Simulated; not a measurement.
Reactions of CH7BClNSi, SMILES `CB(N)[SiH2]Cl`.

Gas-phase electronic energies from the program, PBE0-D4/def2-TZVP geometries. CBS: MP2 limit from def2 TZ/QZ plus the TZ coupled-cluster correction, frozen cores. This one scheme is used for every species. Functionals use def2-TZVPP. For Br, Ge outer-core shells are correlated without core-valence functions, which leaves a few kJ/mol of doubt a bond. Scalar relativity is left out up to krypton. One conformer a species, not always the lowest.

| reaction | r2SCAN-D4 (kcal/mol) |
| --- | --- |
| `CB(N)[SiH2]Cl` + `O[SiH2]S` → `O[SiH2]S[SiH2]Cl` + `CBN` | -19.9 |
| `CB(N)[SiH2]Cl` + `[F][GeH2][O][SiH3]` → `CB(N)O[SiH3]` + `[F][GeH2][SiH2]Cl` | -20.5 |
| `CB(N)[SiH2]Cl` + `NC[SiH3]` → `[SiH3]CN[SiH2]Cl` + `CBN` | -18.9 |
| `CB(N)[SiH2]Cl` + `BN` → `BNB(C)N` + `[SiH3]Cl` | -19.5 |
| `CB(N)[SiH2]Cl` + `CO[SiH2]S` → `CO[SiH2]S[SiH2]Cl` + `CBN` | -20.4 |
| `CB(N)[SiH2]Cl` + NH₃ → `CB(N)N` + `[SiH3]Cl` | -23.0 |
| `CB(N)[SiH2]Cl` + `C=CN(C)[SiH3]` → `C=CN(C)[SiH2]Cl` + `CB(N)[SiH3]` | -4.1 |
| `CB(N)[SiH2]Cl` + `N[SiH](O)O` → `O[SiH](O)N[SiH2]Cl` + `CBN` | -20.5 |
| `CB(N)[SiH2]Cl` + `NC(F)O[SiH3]` → `NC(F)[SiH2]Cl` + `CB(N)O[SiH3]` | -34.4 |
| `CB(N)[SiH2]Cl` + `[CH3][GeH]([CH3])[Br]` → `[CH3][Ge]([CH3])([CH3])[Br]` + `NB[SiH2]Cl` | 2.3 |

(1) Give the CCSD(T)/CBS values in the same order. (Best estimate.)

Largest T1 diagnostic: 0.013, for `CB(N)[SiH3]`.

Answers

(1) Computed: -19.9, -19.1, -19.5, -20.4, -20.6, -22.9, -3.9, -21.0, -35.4, 1.0 kcal/mol.

Wall-clock times of runs on species here (4 to 14 atoms): PBE0-D4/def2-TZVPP single point (26 runs), 0.46 to 9 s each on 2 to 4 threads, plus one NVIDIA H100 GPU for 3 of the runs; PBE0-D4/def2-TZVP vibrational analysis (19 runs), 7.5 s to 3.9 min each on 2 to 4 threads, plus one NVIDIA H100 GPU for 3 of the runs. They ran on various AMD EPYC, Arm Neoverse and Intel Xeon processors (where recorded). Some hosts and some GPUs were shared, and the program was a development build.
